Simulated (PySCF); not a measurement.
Structure problem from calculated spectra and properties.

Formula: C3H9InO3.

| Quantity | Value |
| --- | --- |
| NMR, other nuclei | isotropic shieldings of nuclei other than C and H, by class: 258 (3 O) ppm [GIAO B3LYP/pcSseg-1 (def2-TZVP on In)] |
| Polarisability | 85.2 au [CAM-B3LYP/def2-SVPD] |
| 13C NMR | chemical shifts (computed TMS as zero) by class: 61.5 (3 C) ppm [GIAO B3LYP/pcSseg-1 (def2-TZVP on In)] |
| Dipole | 0.36 D [CAM-B3LYP/def2-SVPD] |
| Rotational structure | rotational constants A, B, C: 1.625, 1.595, 0.818 GHz [PBE0-D3(BJ)/def2-SVP] |
| UV, first state | lowest singlet excitation: 4.46 eV (278 nm, f = 0.001 summed over 2 states within 0.01 eV) [TDDFT CAM-B3LYP/def2-SVPD] |
| 1H NMR | chemical shifts (computed TMS as zero) by class: 4.12 (9 H) ppm [GIAO B3LYP/pcSseg-1 (def2-TZVP on In)] |
| Triplet | lowest triplet excitation (Tamm–Dancoff): 4.11 eV [TDA CAM-B3LYP/def2-SVPD] |

The electronic properties come from PySCF, for the isolated species, density fitting. Levels stand in brackets. Geometry: PBE0-D3(BJ)/def2-SVP, one conformer, isolated molecule. Atoms past krypton carry effective core potentials; spin–orbit coupling is left out. NMR values are class means; diastereotopic atoms form classes of their own.

Question: Propose a structure and show how it fits.

Answer: 3 carbons fall into 1 class: carbon bonded to O and 3 H (61.5 ppm, 3 C). All hydrogens form one class (4.12 ppm): hydrogen on carbon. The other shieldings belong to: 258 ppm, oxygen bonded to C and In. By its constants the optimised geometry is a nearly oblate symmetric top. Structure: In(OMe)3 (`C[O][In]([O]C)[O]C`). The assignments are read from this structure; whether some other isomer fits the data as well wasn't checked.

Wall-clock times with 16 atoms in the input: B3LYP/pcSseg-1 In:def2-TZVP NMR shielding, 73 s; PBE0-D3(BJ)/def2-SVP geometry optimisation, 4.9 min; TDDFT CAM-B3LYP/def2-SVPD, 16 min. They ran on one thread of Intel Xeon at 2.5 GHz. Each time covers all that its run computed. The hosts were shared, so the times are rough.
